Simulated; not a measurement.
Pa+, 90 electrons, occupied as [Rn] 5f2 7s2.

Method: scalar-relativistic Kohn-Sham, LB94 model potential, spin-polarised, spherical densities, finite nucleus; open shells are filled with parallel spins first (spin-orbit coupling, left out, can overturn this in heavy ions); Fermi nuclear charge, rms radius 5.6995 fm; computed with a radial shooting solver on a logarithmic mesh with Libxc functionals.

Energy parts (eV):
kinetic: 867409.29
electron-nucleus: -1870876.25
Hartree: 276149.45
(The LB94 potential has no energy functional, so no total or exchange-correlation energy is given.)

Orbitals (lengths in bohr, moments of r in powers of bohr; r(max) is where P^2 peaks):
[
 {"orbital": "1s up", "occ.": "1", "eigenvalue (eV)": "-113246.0", "<1/r>": "120.4", "r(max)": "0.008283"},
 {"orbital": "1s down", "occ.": "1", "eigenvalue (eV)": "-113246.0", "<1/r>": "120.4", "r(max)": "0.008283"},
 {"orbital": "2s up", "occ.": "1", "eigenvalue (eV)": "-21118.17", "<1/r>": "28.37", "r(max)": "0.04908"},
 {"orbital": "2s down", "occ.": "1", "eigenvalue (eV)": "-21118.17", "<1/r>": "28.37", "r(max)": "0.04908"},
 {"orbital": "2p up", "occ.": "3", "eigenvalue (eV)": "-17628.60", "<1/r>": "23.86", "r(max)": "0.04180"},
 {"orbital": "2p down", "occ.": "3", "eigenvalue (eV)": "-17628.61", "<1/r>": "23.86", "r(max)": "0.04180"},
 {"orbital": "3s up", "occ.": "1", "eigenvalue (eV)": "-5328.238", "<1/r>": "10.46", "r(max)": "0.1389"},
 {"orbital": "3s down", "occ.": "1", "eigenvalue (eV)": "-5328.199", "<1/r>": "10.46", "r(max)": "0.1389"},
 {"orbital": "3p up", "occ.": "3", "eigenvalue (eV)": "-4356.481", "<1/r>": "9.194", "r(max)": "0.1413"},
 {"orbital": "3p down", "occ.": "3", "eigenvalue (eV)": "-4356.432", "<1/r>": "9.195", "r(max)": "0.1413"},
 {"orbital": "3d up", "occ.": "5", "eigenvalue (eV)": "-3495.036", "<1/r>": "8.546", "r(max)": "0.1154"},
 {"orbital": "3d down", "occ.": "5", "eigenvalue (eV)": "-3495.006", "<1/r>": "8.546", "r(max)": "0.1154"},
 {"orbital": "4s up", "occ.": "1", "eigenvalue (eV)": "-1357.371", "<1/r>": "4.550", "r(max)": "0.3098"},
 {"orbital": "4s down", "occ.": "1", "eigenvalue (eV)": "-1357.227", "<1/r>": "4.549", "r(max)": "0.3098"},
 {"orbital": "4p up", "occ.": "3", "eigenvalue (eV)": "-1040.890", "<1/r>": "4.015", "r(max)": "0.3307"},
 {"orbital": "4p down", "occ.": "3", "eigenvalue (eV)": "-1040.784", "<1/r>": "4.015", "r(max)": "0.3307"},
 {"orbital": "4d up", "occ.": "5", "eigenvalue (eV)": "-715.5316", "<1/r>": "3.632", "r(max)": "0.3341"},
 {"orbital": "4d down", "occ.": "5", "eigenvalue (eV)": "-715.4440", "<1/r>": "3.631", "r(max)": "0.3341"},
 {"orbital": "4f up", "occ.": "7", "eigenvalue (eV)": "-368.6389", "<1/r>": "3.295", "r(max)": "0.2906"},
 {"orbital": "4f down", "occ.": "7", "eigenvalue (eV)": "-368.5429", "<1/r>": "3.294", "r(max)": "0.2907"},
 {"orbital": "5s up", "occ.": "1", "eigenvalue (eV)": "-309.1547", "<1/r>": "2.059", "r(max)": "0.6439"},
 {"orbital": "5s down", "occ.": "1", "eigenvalue (eV)": "-309.2616", "<1/r>": "2.059", "r(max)": "0.6439"},
 {"orbital": "5p up", "occ.": "3", "eigenvalue (eV)": "-211.0496", "<1/r>": "1.772", "r(max)": "0.7167"},
 {"orbital": "5p down", "occ.": "3", "eigenvalue (eV)": "-211.0753", "<1/r>": "1.773", "r(max)": "0.7165"},
 {"orbital": "5d up", "occ.": "5", "eigenvalue (eV)": "-106.9960", "<1/r>": "1.461", "r(max)": "0.8153"},
 {"orbital": "5d down", "occ.": "5", "eigenvalue (eV)": "-106.8460", "<1/r>": "1.464", "r(max)": "0.8147"},
 {"orbital": "5f up", "occ.": "2", "eigenvalue (eV)": "-15.3890", "<1/r>": "0.8977", "r(max)": "1.094"},
 {"orbital": "5f down", "occ.": "0", "eigenvalue (eV)": "-14.8235", "<1/r>": "0.9024", "r(max)": "1.087"},
 {"orbital": "6s up", "occ.": "1", "eigenvalue (eV)": "-58.9331", "<1/r>": "0.8850", "r(max)": "1.371"},
 {"orbital": "6s down", "occ.": "1", "eigenvalue (eV)": "-58.1726", "<1/r>": "0.8862", "r(max)": "1.369"},
 {"orbital": "6p up", "occ.": "3", "eigenvalue (eV)": "-34.9328", "<1/r>": "0.7072", "r(max)": "1.640"},
 {"orbital": "6p down", "occ.": "3", "eigenvalue (eV)": "-34.1646", "<1/r>": "0.7059", "r(max)": "1.640"},
 {"orbital": "7s up", "occ.": "1", "eigenvalue (eV)": "-13.6700", "<1/r>": "0.3541", "r(max)": "3.217"},
 {"orbital": "7s down", "occ.": "1", "eigenvalue (eV)": "-13.3153", "<1/r>": "0.3497", "r(max)": "3.241"}
]

The highest occupied level is 7s down at -13.315 eV. The configuration is held as typed, so some empty levels lie below it. The spin density at the nucleus is -1.598 e/bohr^3 (1s 0.003, 2s 0.217, 3s -2.760, 4s 4.491, 5s -4.411, 6s -5.514, 7s 6.374). Summed over all electrons, <r^2> = 81.40 bohr^2, which gives a Langevin (diamagnetic) susceptibility term of -64.5 x 10^-6 cm^3/mol.

Time and hardware: the calculation behind this took 2.8 s on one thread (processor not recorded).
